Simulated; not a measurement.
Species: C4H4N, charge -1, multiplicity 1. It need not be the lowest isomer of its formula. Whether it binds its extra electron was not tested at this geometry. 
Coordinates optimised at B3LYP-D3(BJ)/def2-TZVP:
```
C
C 1 1.3423
H 1 1.0971 2 118.95
C 2 1.3993 1 120.30 3 180.00
N 4 1.1730 2 172.72 1 180.00
C 1 1.5152 3 112.68 2 -180.00
H 6 1.0918 1 110.85 3 180.00
H 6 1.0996 7 108.10 1 -122.78
H 6 1.0996 7 108.10 8 -114.45
```
Charge -1, spin multiplicity 1.

Basis-set convergence of Hartree-Fock and CCSD(T) correlation energies (hartree) with the program. Valence correlation only, unless marked. No spin-orbit coupling. Non-relativistic.

The Hartree-Fock reference is unstable (checked in the largest basis), which strains HF and MP2. 

```tsv
basis	functions	E(HF)	E(corr, CCSD(T))	rough core time
aug-cc-pVDZ	151	-208.21280	-0.78693	40 s
aug-cc-pVTZ	322	(withheld)	(withheld)	6 min
```

Problem. What belongs in the gaps?

Solution. 
- aug-cc-pVTZ, E(HF): -208.25884
- aug-cc-pVTZ, E(corr, CCSD(T)): -0.92268
